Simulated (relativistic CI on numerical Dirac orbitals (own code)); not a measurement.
Radial parameters of Db50+

These numbers are calculated, not measured: Dirac-Coulomb-Breit CI, separate exchange-only KLI orbitals for each configuration, model QED (radiative potential, 1s self-energy scaled to tabulated hydrogen-like ionisation energies), unscaled Slater integrals (own radial code, finite nucleus).

Slater integrals F^k, G^k are unscaled and averaged over j, outside the closed core [Ar] 3d10; ζ comes from projecting the Hamiltonian with its Breit term on Σ l·s of the shell.

- 4s²4p⁶4d¹⁰4f⁹: F^2(4f,4f) = 411880, F^4(4f,4f) = 269770, F^6(4f,4f) = 197710, ζ(4f) = 64820 cm⁻¹; <r>(4f) = 0.2575, <r^2>(4f) = 0.07543 (bohr units).
- 4s²4p⁶4d⁹4f¹⁰: ζ(4d) = 309900, F^2(4f,4f) = 411340, F^4(4f,4f) = 269390, F^6(4f,4f) = 197420, F^2(4d,4f) = 363550, F^4(4d,4f) = 235800, G^1(4d,4f) = 367990, G^3(4d,4f) = 254750, G^5(4d,4f) = 187450, ζ(4f) = 64447 cm⁻¹; <r>(4d) = 0.2764, <r^2>(4d) = 0.08755, <r>(4f) = 0.2577, <r^2>(4f) = 0.0756 (bohr units).
- 4s²4p⁵4d¹⁰4f¹⁰: ζ(4p) = 2.9094e+06, F^2(4f,4f) = 411400, F^4(4f,4f) = 269430, F^6(4f,4f) = 197450, F^2(4p,4f) = 373490, G^2(4p,4f) = 297450, G^4(4p,4f) = 217580, ζ(4f) = 64314 cm⁻¹; <r>(4p) = 0.2694, <r^2>(4p) = 0.08276, <r>(4f) = 0.2577, <r^2>(4f) = 0.07559 (bohr units).

Averages of the first 8 configurations, taken without configuration mixing, which lowers the lowest level and can move excited configurations by several eV; other configurations of the list can lie among them:

```csv
Configuration,Parity,States,Average energy above the lowest level (eV)
4s²4p⁶4d¹⁰4f⁹,odd,2002,75.4
4s²4p⁶4d⁹4f¹⁰,even,10010,547.9
4s²4p⁵4d¹⁰4f¹⁰,odd,6006,1121.3
4s²4p⁶4d¹⁰4f⁷5s²,odd,3432,1008.2
4s4p⁶4d¹⁰4f¹⁰,even,2002,1699.7
4p⁶4d¹⁰4f¹¹,odd,364,3328.5
4p⁶4d¹⁰4f¹⁰5s,even,2002,3788.6
4p⁶4d¹⁰4f⁹5s²,odd,2002,4265.6
```

The run behind this needed 1.7 s (wall time) on one thread (processor not recorded).
